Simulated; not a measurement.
Other settings, tried on Mo(CNH)(CO)5 (C₆HMoNO₅).

```yaml
crystal:
  periodic: [false, false, false]
  atoms:
    - {symbol: Mo, position_ang: [0.001730, 0.000453, -0.322155]}
    - {symbol: C, position_ang: [-0.009861, -0.001946, 1.772890]}
    - {symbol: N, position_ang: [-0.016536, -0.003348, 2.959083]}
    - {symbol: H, position_ang: [-0.021207, -0.005463, 3.967624]}
    - {symbol: C, position_ang: [0.013013, 0.002494, -2.365403]}
    - {symbol: O, position_ang: [0.019399, 0.003585, -3.525627]}
    - {symbol: C, position_ang: [2.053706, -0.003511, -0.302515]}
    - {symbol: O, position_ang: [3.212957, -0.005733, -0.291165]}
    - {symbol: C, position_ang: [-2.050350, 0.004625, -0.325118]}
    - {symbol: O, position_ang: [-3.209653, 0.007042, -0.326525]}
    - {symbol: C, position_ang: [0.005777, 2.052507, -0.310938]}
    - {symbol: O, position_ang: [0.008064, 3.211789, -0.303968]}
    - {symbol: C, position_ang: [-0.002376, -2.051604, -0.315345]}
    - {symbol: O, position_ang: [-0.004664, -3.210901, -0.310858]}
basis:
  gaussian: {orbitals: def2-mTZVPP}
hamiltonian: {xc: {name: HSE06}}
scf: {omitted_lower_state_checks: [starts]}
output: {forces: true}
```

```sh
$ dft run in.yaml --threads 2 --pin off --events-out ev --progress --plain --max-ram 32768MiB --backend cuda --devices 0, --max-vram 18GiB
```

It prints (some lines left out):

```
Functional definition: HSE06
2449 factors; their error is unknown
181 factors; integrals over basis functions are off by at most 2.7e-7 eV
mean field evaluation 1: about -19797.2043 eV, gradient 7.5e1 eV
mean field evaluation 2: about -19784.3533 eV, gradient 1.1e2 eV
mean field evaluation 4: about -19806.8638 eV, gradient 7.0e0 eV
mean field evaluation 8: about -19806.9614 eV, gradient 1.0e-1 eV
mean field evaluation 16: about -19807.0705 eV, gradient 1.9e-3 eV
mean field -19807.07045833 eV, -727.8964136291 hartree, gradient 3.4e-5 eV, S^2 0.000000; 0 other end points of the search recorded, 0 dependent functions left out
reference -19807.07052081 eV, -727.8964159251 hartree; 49, 49 occupied and 247, 247 virtual orbitals, 2449 factors
Total energy: -19807.07052081 eV, -727.8964159251 hartree
Atom 0 at     0.001730     0.000453    -0.322155 Å, force     0.000037     0.000383    -0.046149 eV/Å
Atom 1 at    -0.009861    -0.001946     1.772890 Å, force    -0.012182    -0.002872     2.217793 eV/Å
Atom 2 at    -0.016536    -0.003348     2.959083 Å, force     0.009526     0.001444    -1.592270 eV/Å
Atom 3 at    -0.021207    -0.005463     3.967624 Å, force     0.002874     0.001379    -0.630179 eV/Å
Atom 4 at     0.013013     0.002494    -2.365403 Å, force     0.010689     0.001890    -1.948551 eV/Å
Atom 5 at     0.019399     0.003585    -3.525627 Å, force    -0.011047    -0.001864     2.010700 eV/Å
Atom 6 at     2.053706    -0.003511    -0.302515 Å, force     2.007118    -0.004139     0.016212 eV/Å
Atom 7 at     3.212957    -0.005733    -0.291165 Å, force    -2.045398     0.003998    -0.018918 eV/Å
Atom 8 at    -2.050350     0.004625    -0.325118 Å, force    -2.007141     0.004124    -0.006023 eV/Å
Atom 9 at    -3.209653     0.007042    -0.326525 Å, force     2.045492    -0.004281     0.003611 eV/Å
Atom 10 at     0.005777     2.052507    -0.310938 Å, force     0.003896     2.007014     0.008081 eV/Å
Atom 11 at     0.008064     3.211789    -0.303968 Å, force    -0.004019    -2.045391    -0.011246 eV/Å
Atom 12 at    -0.002376    -2.051604    -0.315345 Å, force    -0.003824    -2.007112     0.003805 eV/Å
Atom 13 at    -0.004664    -3.210901    -0.310858 Å, force     0.003978     2.045427    -0.006867 eV/Å
Dipole moment:    -0.005059    -0.001406     0.963716 e Å
Checks for a lower state left out: starts
```

It took 4.8 s on 2 threads of AMD EPYC 7R13 on a shared host and a share (18 GiB) of an NVIDIA H100 80GB HBM3, peak host memory 0.99 GiB.

In the def2 sets Mo takes a core potential; there is no spin–orbit coupling. HSE06 is defined as in plane-wave codes, on full-range PBE exchange.
